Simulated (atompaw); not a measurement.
What one change does to a pseudopotential (actinium (Ac), PAW (atompaw))

* Element: Ac (Z = 89)
* Generator: atompaw 4.2.0.5
* Type: PAW
* Functional: PBE
* Relativity: scalar-relativistic
* Frozen core: [Xe] 4f14 5d10
* Valence charge: 11
* Reference configuration: 5f0 6s2 6p6 6d1 7s1.5 7p0 (charge +0.5)
* Partial waves: 6s (bound): rc 2.75 bohr; 7s (bound): rc 3.00 bohr; 6p (bound): rc 2.90 bohr; 7p (bound, empty): rc 3.00 bohr; 6d (bound): rc 3.00 bohr; 6d channel at 0.05 Ry: rc 3.00 bohr; 5f (bound, empty): rc 3.00 bohr; 5f channel at 3.6 Ry: rc 3.00 bohr
* Local potential: bessel scheme, radius 2.90 bohr
* Core correction: smooth core density matched at 2.55 bohr
* Augmentation charge: sinc compensation charge, radius 2.40 bohr; PAW radius 3.00 bohr; waves and projectors: custom rrkj gramschmidtortho

All-electron outer shells of the reference configuration (PBE, scalar-relativistic, ld1.x):

| shell | level (eV) | outermost node (bohr) | outermost maximum (bohr) |
| --- | --- | --- | --- |
| 5p | -177.91 | 0.43 | 0.75 |
| 5d | -82.90 | 0.45 | 0.86 |
| 6s | -43.35 | 0.84 | 1.45 |
| 6p | -22.87 | 0.95 | 1.75 |
| 7s | -6.24 | 1.90 | 3.67 |
| 6d | -4.75 | 1.17 | 2.62 |
| 7p | -3.08 | 2.38 | 4.95 |
| 5f | -2.65 | 0.47 | 1.27 |

Change: wave 7s (bound): rc 3.00 bohr becomes 7s (bound): rc 2.06 bohr.

Cutoffs: the cutoffs (Ry, on a coarse ladder) from which the occupation-weighted sum of valence levels, in a spherical-Bessel basis at the reference potential, stays within 10 and 1 mRy of its value at 400 Ry; they do not see the model core or the augmentation charge, which bear on the density cutoff.

What does the change do?

The potential gets softer (10 Ry and 18 Ry → 10 Ry and 15 Ry); neither file shows a bound ghost.

| quantity | base | changed |
| --- | --- | --- |
| cutoff, loose | 10 Ry | 10 Ry |
| cutoff, tight | 18 Ry | 15 Ry |
| loose cutoff by channel (10 mRy a level) | s 8 Ry, p 8 Ry, d 8 Ry | s 6 Ry, p 8 Ry, d 8 Ry |
| bound ghosts | none | none |
| s: phases at 3.01 bohr within 0.05 rad from the reference energy up to (Ry; the scan ends near 5) | 2.2 | 2.3 |
| p: phases at 3.01 bohr within 0.05 rad from the reference energy up to (Ry; the scan ends near 5) | 1.0 | 1.0 |
| d: phases at 3.01 bohr within 0.05 rad from the reference energy up to (Ry; the scan ends near 5) | 3.0 | 3.0 |
| f: phases at 3.01 bohr within 0.05 rad from the reference energy up to (Ry; the scan ends near 5) | -0.0 | -0.0 |
| lowest overlap eigenvalue by channel | s 0.12, p 0.12, d 0.86, f 0.87 | s 0.43, p 0.12, d 0.86, f 0.87 |

 The cutoffs see the waves, projectors and local potential, not the compensation charge or the core.

Of two timed runs behind this, the shorter took 9.5 s of wall time and the longer 10 s, on one thread (processor not recorded).
